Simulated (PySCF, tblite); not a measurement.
**Question.** Write Cartesian coordinates for InChI=1S/C6H10F4N/c1-4(7)5(11(2)3)6(8,9)10/h4-5H,2H2,1,3H3/q+1/t4-,5+/m1/s1 as optimised with GFN2-xTB. (Charge +1.)

**Answer.** 
```xyz
21
C6H10F4N angstrom
C     -1.9238   -0.3364    1.3214
N     -1.3020   -0.1271    0.2334
C     -1.8373   -0.5246   -1.0421
C      0.0426    0.4363    0.2616
C      1.0849   -0.7294    0.2381
C      2.4955   -0.2757    0.5495
F      0.6429   -1.6080    1.2011
C      0.2873    1.4480   -0.8817
F      0.5077    0.8451   -2.0501
F     -0.7783    2.2396   -1.0339
F      1.3295    2.2131   -0.6065
H     -1.5090   -0.0431    2.2765
H     -2.8884   -0.8262    1.3191
H     -1.1033   -1.0999   -1.6085
H     -2.7353   -1.1251   -0.9091
H     -2.0961    0.3552   -1.6371
H      0.1799    0.9870    1.2019
H      1.0425   -1.2702   -0.7158
H      2.5341    0.2880    1.4781
H      3.1211   -1.1585    0.6612
H      2.8966    0.3288   -0.2576
```

Any rigid rotation of these coordinates is as good. Atoms count from 1 in this order. Of the pairs four or more bonds apart, F10···H16 is among the closest relative to their van der Waals radii: 2.38 Å, 89 % of the sum of Bondi's values. N2 (iminium nitrogen) is planar (angles 122.1°, 119.9° and 117.8°, sum 359.8°, 0.03 Å off the plane of its three neighbours). The 3 C–C bonds span 1.514 Å (C5–C6, drawn single) to 1.564 Å (C4–C5, drawn single), a spread of 0.050 Å. The C–F distances run from 1.322 Å (C8–F11, drawn single) to 1.377 Å (C5–F7, drawn single), a spread of 0.055 Å.

Bonds between heavy atoms (Å): C1=N2 1.271, N2–C3 1.439, N2–C4 1.458, C4–C5 1.564, C5–C6 1.514, C5–F7 1.377, C4–C8 1.546, C8–F9 1.333, C8–F10 1.336, C8–F11 1.322.

Computed geometry: GFN2-xTB, gas phase.

Point group: C1 (no symmetry element, even within 0.4 Å). Its GFN2-xTB frequencies are all real (lowest 39 cm⁻¹). Torsions: C1–N2–C4–C5 94°, N2–C4–C5–C6 -168°. 3 starts were optimised and ended at 0.00, 0.13 and 0.17 kcal/mol (GFN2-xTB); the lowest of these is shown.

One conformer stands for the species.

Cost: one of the runs behind this, the PBE0/pcSseg-1 NMR shielding run (21 atoms in its input), took 55 s of wall time on one thread (processor not recorded).
